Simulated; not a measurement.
The same group exchange along the group B, Ga, In.

Calculated with an electronic-structure code (gas phase, PBE0-D4/def2-TZVP geometries, no zero-point term in ΔE). CCSD(T)/CBS adds triple-zeta CCSD(T) − MP2 to the extrapolated MP2 energy (def2 sets, frozen cores). This one scheme is used for every species. Elements past krypton have def2 core potentials. For Ga, In outer-core shells are correlated without core-valence functions, which leaves a few kJ/mol of doubt a bond. Scalar relativity is left out up to krypton. One conformer a species, not always the lowest.

| reaction | CCSD(T)/CBS(def2) (kJ/mol) |
| --- | --- |
| `CCB(F)S` + `CCCC(C)C` → `CCCCCC(C)C` + `FBS` | ? |
| `C[CH2][Ga]([F])[SH]` + `CCCC(C)C` → `CCCCCC(C)C` + `[F][GaH][SH]` | 32 |
| `C[CH2][In]([F])[SH]` + `CCCC(C)C` → `CCCCCC(C)C` + `[F][InH][SH]` | 21 |

Q: Fill in the missing values. (Best estimate.)

A: Computed: `CCB(F)S` + `CCCC(C)C` → `CCCCCC(C)C` + `FBS`: +41.1 kJ/mol.

Largest T1 diagnostic: 0.016, for `[F][InH][SH]`.

Wall times of runs on species here: PBE0-D4/def2-TZVP vibrational analysis (6 runs), 15 s to 6.2 min each. They ran on 2 to 4 threads of various AMD EPYC and Arm Neoverse processors (where recorded). Some shared hosts; development build.
